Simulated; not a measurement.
Consider the ligand exchange at the Si–Se bond: `C[Se][SiH2]Cl` + `[SH][GeH2][Cl]` → `Cl[SiH2][S][GeH2][Cl]` + `C[SeH]`.

Program: an electronic-structure code. Geometries: PBE0-D4/def2-TZVP. ΔE: electronic, gas phase. CBS: MP2 limit from def2 TZ/QZ plus the TZ coupled-cluster correction, frozen cores. DFT in def2-TZVPP. For Ge, Se outer-core shells are correlated without core-valence functions, which leaves a few kJ/mol of doubt a bond. Scalar relativity is left out up to krypton. Each species was taken in one conformer, which may not be the lowest.

`C[Se][SiH2]Cl`:

Z-matrix (Å, degrees):
```
C
Se 1 1.958
H 1 1.088 2 106.2
H 1 1.088 2 110.2 3 -118.8
H 1 1.088 2 109.9 3 118.7
Si 2 2.249 1 96.6 3 179.4
Cl 6 2.061 2 112.4 1 64.2
H 6 1.480 2 107.0 1 -176.4
H 6 1.482 2 111.0 1 -53.9
```

`[SH][GeH2][Cl]`:

```xyz
6

S    -1.725   -0.170    0.361
Ge    0.462   -0.251    0.088
Cl    1.364    1.651    0.557
H    -1.927    0.588   -0.730
H     0.832   -0.544   -1.369
H     0.995   -1.274    1.092
```

`Cl[SiH2][S][GeH2][Cl]`:

Z-matrix (Å, degrees):
```
Si
S 1 2.125
Cl 1 2.054 2 111.9
H 1 1.476 2 111.8 3 -120.0
H 1 1.478 2 105.3 3 118.1
Ge 2 2.217 1 100.6 3 54.8
Cl 6 2.152 2 110.0 1 53.2
H 6 1.529 2 111.5 1 -64.9
H 6 1.530 2 106.0 1 169.8
```

`C[SeH]`:

Z-matrix (Å, degrees):
```
C
Se 1 1.949
H 1 1.088 2 110.6
H 1 1.087 2 110.6 3 -123.3
H 1 1.089 2 106.0 3 118.4
H 2 1.468 1 95.4 3 61.7
```

Task: Is it downhill or uphill in electronic energy at CCSD(T)/CBS, and by how much? (Estimate.)

Result: Computed: Nearly level: ΔE = -0.8 kJ/mol.

Task: What do these levels give: PBE-D4, r2SCAN-D4, PBE0-D4, B2PLYP, PBE0, HF/def2-TZVPP, CCSD(T)/def2-TZVPP, HF/def2-QZVPP, MP2/def2-QZVPP, SCS-MP2/def2-QZVPP, MP2/CBS(def2), CCSD/CBS(def2)? (An estimate is asked.)

Result: the program gave: PBE-D4 0.1, r2SCAN-D4 -0.3, PBE0-D4 -0.9, B2PLYP 1.0, PBE0 2.6, HF/def2-TZVPP 2.1, CCSD(T)/def2-TZVPP -2.0, HF/def2-QZVPP 2.2, MP2/def2-QZVPP -2.2, SCS-MP2/def2-QZVPP -1.7, MP2/CBS(def2) -1.7, CCSD/CBS(def2) 0.2 kJ/mol.

Largest T1 diagnostic among the species: 0.010.

In def2-TZVPP, CCSD(T) changes the Hartree–Fock value by −4.1 kJ/mol (the triples alone add −1.0 kJ/mol) and MP2 changes it by −5.0 kJ/mol. The D4 term adds −6.2 kJ/mol with B3LYP and −3.5 kJ/mol with PBE0; it sums over pairs of atoms, weighted by their polarisabilities, and B3LYP, whose exchange is more repulsive, gets the larger term.

B3LYP here is the variant with VWN-RPA as its local correlation; programs differ in this.

Wall-clock times of runs on species here (6 to 9 atoms): PBE-D4/def2-TZVPP single point (4 runs), 1.6 to 14 s each on 2 to 4 threads, plus one NVIDIA H100 GPU for one of the runs; r2SCAN-D4/def2-TZVPP single point (4 runs), 2.9 to 14 s each on 2 to 4 threads, plus one NVIDIA H100 GPU for one of the runs; PBE0-D4/def2-TZVP relaxation (4 runs), 9.5 to 29 s each on 2 to 4 threads, plus one NVIDIA H100 GPU for one of the runs; PBE0-D4/def2-TZVP vibrational analysis (3 runs), 43 to 97 s each on 2 to 4 threads. The processor was AMD EPYC 7R13 (where recorded). Some hosts and some GPUs were shared with other jobs. The program was a development build.
